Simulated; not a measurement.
Reactions of C8H16 (`C=CCCCCCC`).

Program: an electronic-structure code. Geometries: PBE0-D4/def2-TZVP. ΔE: electronic, gas phase. CCSD(T)/CBS is the MP2 limit (def2-TZVPP, def2-QZVPP) plus CCSD(T) − MP2 in def2-TZVPP, frozen cores. Functionals use def2-TZVPP. Elements past krypton have def2 core potentials. For In outer-core shells are correlated without core-valence functions, which leaves a few kJ/mol of doubt a bond. Each species was taken in one conformer, which may not be the lowest.

```
                                                                  reaction  CCSD(T)/CBS(def2) (kJ/mol)
                     `C=CCCCCCC` + `OC(F)(F)F` → `C=CCOC(F)(F)F` + `CCCCC`                          41
`C=CCCCCCC` + `[CH3][In]([NH2])[Cl]` → `C[NH][In]([CH3])[Cl]` + `C=CCCCCC`                          43
                                 `C=CCCCCCC` + `CCN` → `C=CNCC` + `CCCCCC`                           ?
                             `C=CCCCCCC` + `CCCCO` → `CCCCOCCCC` + `C=CCC`                          35
                           `C=CCCCCCC` + `CCCCC` → `C=CCCCCCCCC` + propane                          11
```

(1) Fill in the missing values. (Estimate.)

Largest T1 diagnostic: 0.013, for `C[NH][In]([CH3])[Cl]`.

Results:

(1) The calculation gave: `C=CCCCCCC` + `CCN` → `C=CNCC` + `CCCCCC`: +4.7 kJ/mol.

Wall-clock times of runs on species here (6 to 30 atoms): PBE0-D4/def2-TZVPP single point (15 runs), 1.2 to 12 s each on 2 to 5 threads, plus one NVIDIA H100 GPU for 9 of the runs; PBE0-D4/def2-TZVP vibrational analysis (6 runs), 47 s to 3.7 min each on 2 to 4 threads. They ran on AMD EPYC 7R13 or Arm Neoverse V1 (where recorded). Some hosts and some GPUs were shared, so the times are rough. The program was a development build.
